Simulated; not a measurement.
**A geometry optimisation of CH3AlFI with PBE0-D3(BJ)/def2-SVP**

The starting geometry of this gas-phase singlet was optimised with GFN2-xTB.

```csv
atom,x (Å),y (Å),z (Å)
C,0.0578,1.8405,-0.0842
Al,-0.0772,-3.1594,0.1261
F,-0.1161,-4.8212,0.1964
I,-0.0037,-0.4253,0.0102
H,-0.7666,2.1630,-0.7038
H,-0.0401,2.2124,0.9253
H,1.0071,2.1222,-0.5158
```

Predict what becomes of its bonds when it is optimised with PBE0-D3(BJ)/def2-SVP.

It falls apart into CH3I + AlF. Contacts that open: Al2–I4 (2.74 → 3.66 Å).

The energy falls by 0.35 eV over 7 steps:

```csv
step,E − E(last) (eV)
1,0.347
2,0.091
3,0.019
4,0.007
5,0.000
6,0.000
7,0.000
```

Final geometry (Å):

```xyz
7

C     0.0639    2.0512   -0.0931
Al   -0.0985   -3.7561    0.1472
F    -0.1264   -5.4293    0.2256
I     0.0014   -0.0969   -0.0042
H    -0.7695    2.3869   -0.7198
H    -0.0348    2.4338    0.9285
H     1.0252    2.3426   -0.5299
```

No frequencies were run, so the end isn't proven a minimum. Atoms past krypton carry core potentials, without spin–orbit terms. Run with an electronic-structure code, 5.4 s on 2 threads of AMD EPYC 9R45 96-Core Processor (Zen 5) (shared host).
